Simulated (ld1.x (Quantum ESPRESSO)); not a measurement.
Values are calculated unless marked as measured or tabulated.
# Hardness and transferability of assorted potentials

Generated with ld1.x 7.5 (TM, RRKJ, ultrasoft, PAW), atompaw 4.2 or ONCVPSP 4.0.1. The cutoff is in Ry: for ld1.x and atompaw files where the sum of valence levels is converged to 10 mRy in a Bessel basis, for ONCV files where the hardest occupied wave has 1 mHa per electron of residual kinetic energy. The error is the largest all-electron minus pseudo excitation energy over each file’s own four to seven test configurations (ionisations up to +4, promotions, holes and added fractions of an electron), all of which were solved. The labels leave out finer settings (local radius, basis sizes, second energies), which also bear on the numbers. Spin-polarised tests are not counted. The rows are a selection from randomly drawn settings: files with unsolved tests, undetermined cutoffs or missed reference levels are left out.

A true bound ghost makes a file unfit for plane-wave use even where its test errors are small: the radial tests pick states by their node count and pass the ghost by.

| element | potential | cutoff (Ry) | largest error (meV) | bound ghosts |
| --- | --- | --- | --- | --- |
| C | TM semilocal, LDA (PZ), scalar-relativistic, rc 0.85/2.30 (sp), local p, core correction no, reference 2s2 2p2 | 80 | +1027 | none |
| Mo | PAW, PBEsol, scalar-relativistic, rc 3.60/3.30/1.65 (spd), local smoothed, core correction yes, reference 4d5 5s1 5p0 | 35 | -1555 | s |
| Ta | PAW, PBE, scalar-relativistic, rc 3.20/2.60/2.80 (spd), local smoothed, core correction yes, reference 5p6 5d3 6s1.5 6p0 | 12 | -54 | none |
| Ra | TM, LDA (PZ), scalar-relativistic, rc 3.55/4.20/4.20 (spd), local s, core correction yes, reference 6d0 7s2 7p0 | 6 | -31 | none |

Question: Fill in the row for At: TM, PBEsol, scalar-relativistic, rc 1.40/2.00/0.84 (spd), local s, core correction no, reference 5d10 6s2 6p5.

Answer: cutoff 300 Ry, largest error -137 meV, bound ghosts: none.

Question: Fill in the row for Co: RRKJ, LDA (PZ), scalar-relativistic, rc 1.65/0.85/0.90 (spd), local s, core correction no, reference 3p6 3d7 4s0 4p0.

Answer: cutoff 200 Ry, largest error -627 meV, bound ghosts: none.

Question: Fill in the row for Zn: ultrasoft, PBE, scalar-relativistic, rc 1.05/1.00/1.10 (spd), local smoothed, core correction no, reference 3s2 3p6 3d9 4s0 4p0.

Answer: cutoff 140 Ry, largest error -22 meV, bound ghosts: none.

Time and hardware: 7 timed runs behind this took 0.85 to 4.5 s of wall time each (median 1.9 s), on one thread (processor not recorded).
